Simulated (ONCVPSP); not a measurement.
## Pseudopotential generation for mendelevium (Md): ONCV, PBE, scalar-relativistic.

ONCVPSP 4.0.1 was run on this input:

```
# ATOM AND REFERENCE CONFIGURATION
# atsym  z   nc   nv     iexc    psfile
  Md 101.00   13    4        4      upf
#
#   n    l    f
    1    0    2.00
    2    0    2.00
    2    1    6.00
    3    0    2.00
    3    1    6.00
    3    2   10.00
    4    0    2.00
    4    1    6.00
    4    2   10.00
    4    3   14.00
    5    0    2.00
    5    1    6.00
    5    2   10.00
    5    3   13.00
    6    0    2.00
    6    1    6.00
    7    0    1.50
#
# PSEUDOPOTENTIAL AND OPTIMIZATION
# lmax
    3
#
#   l,   rc,      ep,       ncon, nbas, qcut
    0    2.05    0.00    3    7    5.20
    1    2.30    0.00    3    7    7.50
    2    2.25    0.13    4    8    4.20
    3    1.40    0.00    4    9   11.80
#
# LOCAL POTENTIAL
# lloc, lpopt,  rc(5),   dvloc0
    4    5    1.20    1.00
#
# VANDERBILT-KLEINMAN-BYLANDER PROJECTORs
# l, nproj, debl
    0    2    3.30
    1    2    1.80
    2    2    1.00
    3    1    1.20
#
# MODEL CORE CHARGE
# icmod, fcfact, rcfact
    4    0.35    0.00
#
# LOG DERIVATIVE ANALYSIS
# epsh1, epsh2, depsh
   -4.00    5.00    0.02
#
# OUTPUT GRID
# rlmax, drl
    6.00    0.01
#
# TEST CONFIGURATIONS
# ncnf
    4
# nvcnf
#   n    l    f
    4
    5    3   13.00
    6    0    2.00
    6    1    6.00
    7    0    2.00
#
    4
    5    3   13.00
    6    0    2.00
    6    1    6.00
    7    0    1.00
#
    4
    5    3   13.00
    6    0    2.00
    6    1    6.00
    7    0    0.00
#
    4
    5    3   12.00
    6    0    2.00
    6    1    6.00
    7    0    2.00
#
```

Command:

```bash
oncvpsp.x < Md.dat > Md.out
```

The program printed (shortened: citation, most of the input echo, consistency checks and plot data are left out):

```
ONCVPSP  (Optimized Norm-Conservinng Vanderbilt PSeudopotential)
scalar-relativistic version 4.0.1

#   n    l    f        energy (Ha)
    1    0    2.00    -5.3909791E+03
    2    0    2.00    -1.0460175E+03
    2    1    6.00    -8.3412491E+02
    3    0    2.00    -2.7169735E+02
    3    1    6.00    -2.1419495E+02
    3    2   10.00    -1.7194207E+02
    4    0    2.00    -7.2849511E+01
    4    1    6.00    -5.4176624E+01
    4    2   10.00    -3.8073753E+01
    4    3   14.00    -2.1893313E+01
    5    0    2.00    -1.6852873E+01
    5    1    6.00    -1.0858162E+01
    5    2   10.00    -5.3212761E+00
    5    3   13.00    -3.1949527E-01
    6    0    2.00    -2.4011642E+00
    6    1    6.00    -1.0502240E+00
    7    0    1.50    -2.4917805E-01

Reference configufation results
  iterations    33
  all-electron total energy (Ha)   -3.56539028D+04

Begin loop to  construct optimized pseudo wave functions
and semi-local pseudopoentials for all angular momenta

Calculating optimized projector #   1

 for l=   0

    Fraction of norm inside rc  0.967048
    Optimizing pswf for qcut=   5.20 a_B^-1,  ecut=  13.54 Ha
    Residual kinetic energy error=  1.69D-05 Ha

    Energy error per electron        Cutoff
         Ha          eV             Ha
         0.01000     0.27211        4.14
         0.00100     0.02721        9.40
         0.00010     0.00272       11.71
         0.00001     0.00027       21.82

Calculating optimized projector #   2

 for l=   0

    Fraction of norm inside rc  0.072741
    Optimizing pswf for qcut=   5.20 a_B^-1,  ecut=  13.54 Ha
    Residual kinetic energy error=  2.44D-05 Ha

    Energy error per electron        Cutoff
         Ha          eV             Ha
         0.01000     0.27211        3.08
         0.00100     0.02721        9.11
         0.00010     0.00272       11.97
         0.00001     0.00027       19.32

   Wellstate for l =  1  n =  8
     eigenvalue =   0.7498
     asymptotic potential =   1.2498
     half-point radius =  5.3776

Calculating optimized projector #   1

 for l=   1

    Fraction of norm inside rc  0.898980
    Optimizing pswf for qcut=   7.49 a_B^-1,  ecut=  28.06 Ha
    Residual kinetic energy error=  6.43D-09 Ha

    Energy error per electron        Cutoff
         Ha          eV             Ha
         0.01000     0.27211        9.76
         0.00100     0.02721       15.34
         0.00010     0.00272       18.85
         0.00001     0.00027       21.79

Calculating optimized projector #   2

 for l=   1

    Fraction of norm inside rc  0.095219
    Optimizing pswf for qcut=   7.49 a_B^-1,  ecut=  28.06 Ha
    Residual kinetic energy error=  4.88D-09 Ha

    Energy error per electron        Cutoff
         Ha          eV             Ha
         0.01000     0.27211        5.26
         0.00100     0.02721       13.97
         0.00010     0.00272       18.19
         0.00001     0.00027       21.43

WARNING wellstate: moderately localized bound state found for n= 6 l=  2
WARNING scattering state with energy  0.05000000
WARNING will be used for the first projector

   Wellstate for l =  2  n =  7
     eigenvalue =   0.0500
     asymptotic potential =   0.5500
     half-point radius = 15.2955

   Wellstate for l =  2  n =  7
     eigenvalue =   1.0500
     asymptotic potential =   1.5500
     half-point radius =  3.6610

Calculating optimized projector #   1

 for l=   2

    Fraction of norm inside rc  0.094517
    Optimizing pswf for qcut=   4.20 a_B^-1,  ecut=   8.82 Ha
    Residual kinetic energy error=  8.89D-06 Ha

    Energy error per electron        Cutoff
         Ha          eV             Ha
         0.01000     0.27211        3.63
         0.00100     0.02721        5.69
         0.00010     0.00272        7.30
         0.00001     0.00027        9.12

Calculating optimized projector #   2

 for l=   2

    Fraction of norm inside rc  0.256509
    Optimizing pswf for qcut=   4.20 a_B^-1,  ecut=   8.82 Ha
    Residual kinetic energy error=  2.17D-04 Ha

    Energy error per electron        Cutoff
         Ha          eV             Ha
         0.01000     0.27211        5.65
         0.00100     0.02721        7.49
         0.00010     0.00272        9.87
         0.00001     0.00027       22.07

Calculating optimized projector #   1

 for l=   3

    Fraction of norm inside rc  0.791051
    Optimizing pswf for qcut=  11.80 a_B^-1,  ecut=  69.65 Ha
    Residual kinetic energy error=  1.13D-05 Ha

    Energy error per electron        Cutoff
         Ha          eV             Ha
         0.01000     0.27211       50.08
         0.00100     0.02721       58.02
         0.00010     0.00272       63.99
         0.00001     0.00027       71.62

Construct Vanderbilt / Kleinmman-Bylander projectors

B matrix Hermiticity error, ll=   0
   1   2    2.6999E-04

  Orthonormal projector coefficients  1.2826E+01  1.6170E+00

B matrix Hermiticity error, ll=   1
   1   2   -1.8888E-04

  Orthonormal projector coefficients  1.0216E+01  1.0564E+00

B matrix Hermiticity error, ll=   2
   1   2   -4.7169E-05

  Orthonormal projector coefficients  6.2003E+00  5.0002E-01

Model core correction analysis
  based on d2Exc/dn_idn_j

d2excae - all-electron derivatives

   -1.535660D-02   -1.426836D-02   -1.022639D-02   -1.899436D-03
   -1.426824D-02   -2.139029D-02   -1.649963D-02   -1.320473D-03
   -1.022625D-02   -1.649957D-02   -1.952135D-02   -4.057333D-03
   -1.898936D-03   -1.320068D-03   -4.055363D-03   -3.031379D-02

d2excps - pseudofunction derivatives with no core correction

   -2.552772D-02   -2.163737D-02   -1.339577D-02   -2.377952D-03
   -2.163682D-02   -2.642733D-02   -1.584186D-02   -1.911232D-03
   -1.339566D-02   -1.584165D-02   -1.967946D-02   -4.079108D-03
   -2.377463D-03   -1.910161D-03   -4.077134D-03   -3.037984D-02

rms 2nd derivative error    4.027738E-03

rmatch, rhocmatch    0.8503   27.7496

Coarse scan for minimum error
  matrix elements: rms 2nd-derivative errors (mHa)
  column index : amplitude prefactor to rhocmatch
  row index : scale prefactor to rmatch

         1.500  2.000  2.500  3.000  3.500  4.000  4.500  5.000  5.500  6.000

  1.0    3.312  3.187  3.086  3.005  2.938  2.880  2.829  2.783  2.739  2.698
  1.1    3.108  2.943  2.808  2.696  2.601  2.518  2.443  2.376  2.313  2.255
  1.2    2.877  2.670  2.501  2.361  2.243  2.142  2.055  1.980  1.915  1.859
  1.3    2.631  2.388  2.196  2.046  1.929  1.840  1.774  1.729  1.701  1.689
  1.4    2.388  2.132  1.951  1.833  1.767  1.742  1.750  1.783  1.835  1.899
  1.5    2.181  1.956  1.844  1.820  1.859  1.940  2.048  2.169  2.298  2.430
  1.6    2.049  1.922  1.939  2.048  2.207  2.388  2.578  2.766  2.950  3.127
  1.7    2.033  2.061  2.232  2.466  2.721  2.976  3.222  3.455  3.675  3.882
  1.8    2.149  2.352  2.658  2.988  3.311  3.616  3.899  4.160  4.402  4.626
  1.9    2.381  2.741  3.150  3.547  3.915  4.251  4.557  4.834  5.087  5.319

Nelder-Mead iteration
 converged in  30 steps
amplitude prefactor, scale prefactor
   20.4796    1.0983

Optimized Teter model core charge

d2excps - pseudofunction derivatives with core correction

   -1.671671D-02   -1.520287D-02   -1.197717D-02   -1.861224D-03
   -1.520284D-02   -1.618618D-02   -1.470625D-02   -1.061022D-03
   -1.197704D-02   -1.470612D-02   -1.942890D-02   -3.988190D-03
   -1.860722D-03   -1.060610D-03   -3.986217D-03   -3.030768D-02

rms 2nd derivative error    1.646936E-03

Pseudoatom total energy -183.271753

Diagnostic tests using Vanderbilt-Kleinman-Bylander pseudopotentials
  1 or more projectors used as specified by nproj input data

   l    rcore       rmatch      e in        delta e   norm test  slope test

   0   2.0610139   2.1235908  -2.4011642   0.0000109   1.0000113   1.0000020
   0   2.0610139   2.1235908  -0.2491781   0.0000054   1.0000469   1.0000074

   1   2.3090990   2.3792083  -1.0502240  -0.0000020   1.0001081   1.0001096
   1   2.3090990   2.3792083   0.7497760   0.0000211   1.0002393   1.0002393

   2   2.2545021   2.3229536   0.0500000   0.0000021   1.0000956   1.0000956
   2   2.2545021   2.3229536   1.0500000   0.0000009   1.0002272   1.0002272

   3   1.4054330   1.4481050  -0.3194953   0.0000017   1.0000023   1.0000013

 Testing for bound ghosts
   n   l    E NL Schr. Eq   E Basis Diag.   E Cutoff

   1   0       -2.401153       -2.401163     44.97
       0                       -1.991581     44.97  WARNING - GHOST(-)
   2   0       -0.249173       -0.223169     44.97

   2   1       -1.050226       -1.050219     41.98

   3   2       -0.112172       -0.097416     67.69

   4   3       -0.319494       -0.317683    196.99

 Testing for highly-localized positive-energy ghosts
       l    <radius>/rc     E Basis Diag.   E Cutoff

       1        0.348493        3.211803     41.98  WARNING - GHOST(+)

       2        0.909103        5.425162     67.69  WARNING - GHOST(+)

Test configuration 0

   n   l     f        eae           eps        diff
   1   0  2.0000-5390.97914628
   2   0  2.0000-1046.01745347
   2   1  6.0000 -834.12491149
   3   0  2.0000 -271.69735346
   3   1  6.0000 -214.19494948
   3   2 10.0000 -171.94207292
   4   0  2.0000  -72.84951133
   4   1  6.0000  -54.17662399
   4   2 10.0000  -38.07375277
   4   3 14.0000  -21.89331259
   5   0  2.0000  -16.85287325
   5   1  6.0000  -10.85816206
   5   2 10.0000   -5.32127612
   5   3 13.0000   -0.31949527   -0.31949356    1.72D-06
   6   0  2.0000   -2.40116423   -2.40115331    1.09D-05
   6   1  6.0000   -1.05022396   -1.05022591   -1.96D-06
   7   0  1.5000   -0.24917805   -0.24917270    5.36D-06

    Total energies and differences
      AE_ref= -3.56539028D+04  AE_tst= -3.56539028D+04  dif=  0.00D+00
      PS_ref= -1.83271753D+02  PS_tst= -1.83271753D+02  dif= -8.53D-14
      PSP excitation error=  8.53D-14

Test configuration 1

   n   l     f        eae           eps        diff
   1   0  2.0000-5390.85750574
   2   0  2.0000-1045.89618287
   2   1  6.0000 -834.00363976
   3   0  2.0000 -271.57640343
   3   1  6.0000 -214.07400269
   3   2 10.0000 -171.82111913
   4   0  2.0000  -72.72851340
   4   1  6.0000  -54.05561797
   4   2 10.0000  -37.95274994
   4   3 14.0000  -21.77234377
   5   0  2.0000  -16.73182361
   5   1  6.0000  -10.73702552
   5   2 10.0000   -5.19999247
   5   3 13.0000   -0.19793463   -0.19784336    9.13D-05
   6   0  2.0000   -2.27891998   -2.27900477   -8.48D-05
   6   1  6.0000   -0.92818090   -0.92826523   -8.43D-05
   7   0  2.0000   -0.15017472   -0.15017488   -1.64D-07

    Total energies and differences
      AE_ref= -3.56539028D+04  AE_tst= -3.56540022D+04  dif= -9.94D-02
      PS_ref= -1.83271753D+02  PS_tst= -1.83371250D+02  dif= -9.95D-02
      PSP excitation error=  7.50D-05

Test configuration 2

   n   l     f        eae           eps        diff
   1   0  2.0000-5391.11243123
   2   0  2.0000-1046.15022150
   2   1  6.0000 -834.25767969
   3   0  2.0000 -271.82968120
   3   1  6.0000 -214.32727234
   3   2 10.0000 -172.07440531
   4   0  2.0000  -72.98190133
   4   1  6.0000  -54.30902385
   4   2 10.0000  -38.20614767
   4   3 14.0000  -22.02566137
   5   0  2.0000  -16.98532180
   5   1  6.0000  -10.99072172
   5   2 10.0000   -5.45402056
   5   3 13.0000   -0.45249402   -0.45262149   -1.27D-04
   6   0  2.0000   -2.53505276   -2.53493806    1.15D-04
   6   1  6.0000   -1.18354198   -1.18342493    1.17D-04
   7   0  1.0000   -0.35572857   -0.35571254    1.60D-05

    Total energies and differences
      AE_ref= -3.56539028D+04  AE_tst= -3.56537520D+04  dif=  1.51D-01
      PS_ref= -1.83271753D+02  PS_tst= -1.83120827D+02  dif=  1.51D-01
      PSP excitation error= -1.11D-04

Test configuration 3

   n   l     f        eae           eps        diff
   1   0  2.0000-5391.40813949
   2   0  2.0000-1046.44444750
   2   1  6.0000 -834.55190271
   3   0  2.0000 -272.12266908
   3   1  6.0000 -214.62024555
   3   2 10.0000 -172.36740523
   4   0  2.0000  -73.27505294
   4   1  6.0000  -54.60219918
   4   2 10.0000  -38.49930719
   4   3 14.0000  -22.31869314
   5   0  2.0000  -17.27859717
   5   1  6.0000  -11.28428234
   5   2 10.0000   -5.74804203
   5   3 13.0000   -0.74677306   -0.74728812   -5.15D-04
   6   0  2.0000   -2.83158372   -2.83127312    3.11D-04
   6   1  6.0000   -1.47740290   -1.47693870    4.64D-04

    Total energies and differences
      AE_ref= -3.56539028D+04  AE_tst= -3.56532821D+04  dif=  6.21D-01
      PS_ref= -1.83271753D+02  PS_tst= -1.82650698D+02  dif=  6.21D-01
      PSP excitation error= -4.18D-04

Test configuration 4

   n   l     f        eae           eps        diff
   1   0  2.0000-5391.36531497
   2   0  2.0000-1046.41380315
   2   1  6.0000 -834.52098492
   3   0  2.0000 -272.10384096
   3   1  6.0000 -214.60150892
   3   2 10.0000 -172.34839018
   4   0  2.0000  -73.25480774
   4   1  6.0000  -54.58158661
   4   2 10.0000  -38.47876319
   4   3 14.0000  -22.29938999
   5   0  2.0000  -17.25594436
   5   1  6.0000  -11.25757418
   5   2 10.0000   -5.71359811
   5   3 12.0000   -0.67697881   -0.67537213    1.61D-03
   6   0  2.0000   -2.74025701   -2.74839655   -8.14D-03
   6   1  6.0000   -1.34776632   -1.34872237   -9.56D-04
   7   0  2.0000   -0.41143422   -0.41172801   -2.94D-04

    Total energies and differences
      AE_ref= -3.56539028D+04  AE_tst= -3.56535705D+04  dif=  3.32D-01
      PS_ref= -1.83271753D+02  PS_tst= -1.82942310D+02  dif=  3.29D-01
      PSP excitation error=  2.87D-03
```

Note: ghosts flagged at negative energy: s at -54.2 eV; GHOST(+) flagged for p at 87.4 eV, d at 147.6 eV. A true bound ghost makes a file unfit for plane-wave use.

The run took about 19 s on one core of a shared server CPU.
